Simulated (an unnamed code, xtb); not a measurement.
One start relaxed at several levels (xtb for GFN2-xTB, else the unnamed code in def2-TZVP; the unnamed code runs restricted): [Al(Me)(OiPr)]+ (intended: SMILES [CH3][Al+][O]C(C)C), positions of Al1 and O6 exchanged.

```xyz
16

Al    -0.2207    -0.1585     0.3471
C     -0.2222     2.4527     2.7803
H      0.7762     2.5242     3.2282
H     -0.9588     2.2154     3.5575
H     -0.4828     3.4049     2.3027
O     -0.2112     1.0301     1.4252
C     -0.1469    -1.1722    -0.6915
C      1.3168    -1.4246    -0.9940
C     -0.9231    -0.6734    -1.8939
H     -0.6154    -2.0671    -0.2730
H      1.7736    -0.5310    -1.4165
H      1.4100    -2.2377    -1.7096
H      1.8495    -1.7008    -0.0856
H     -1.9406    -0.4133    -1.6078
H     -0.4389     0.2038    -2.3191
H     -0.9657    -1.4529    -2.6498
```
Charge +1, spin multiplicity 1.

Bonds are judged by distance (1.2 times the sum of covalent radii, 1.32 for bridging hydrogen, 1.5 where pieces are held stiffly; atoms across a flat four-ring of two O, N, S or halogen bridges, and doubly bridged s-block atoms, are not joined).

```tsv
level	first stationary point	lowering from it (kcal/mol)	final structure	point group	Al–C bonds (Å)	Al–O bonds (Å)	C–C bonds (Å)	lowest mode (cm⁻¹)	rough cost (core-s, shared machine)
GFN2-xTB	not proven a minimum (small imaginary modes left: 14i cm⁻¹)	0.0	lost Al–C, O–C; formed Al–C, C–O (bonds: 1 Al–C, 1 Al–O, 2 C–C, 10 C–H, 1 C–O)	C1	2.047	1.612	1.528	14i	-
PBE	very flat minimum (lowest mode 5 cm⁻¹; its symmetry is not resolved)	0.0	lost Al–C, O–C; formed Al–C, C–O (bonds: 1 Al–C, 1 Al–O, 2 C–C, 10 C–H, 1 C–O)	C1	1.978	1.621	1.537	5	600
PBE0	very flat minimum (lowest mode 5 cm⁻¹; its symmetry is not resolved)	0.0	lost Al–C, O–C; formed Al–C, C–O (bonds: 1 Al–C, 1 Al–O, 2 C–C, 10 C–H, 1 C–O)	C1	1.956	1.604	1.530	5	1000
```

GFN2-xTB: Another start of this set ends 14.7 kcal/mol lower at this level (the intended structure, SMILES [CH3][Al+][O]C(C)C; C1).
PBE: Another start of this set ends 10.0 kcal/mol lower at this level (the intended structure, SMILES [CH3][Al+][O]C(C)C; C1).
PBE0: Another start of this set ends 10.7 kcal/mol lower at this level (the intended structure, SMILES [CH3][Al+][O]C(C)C; C1).
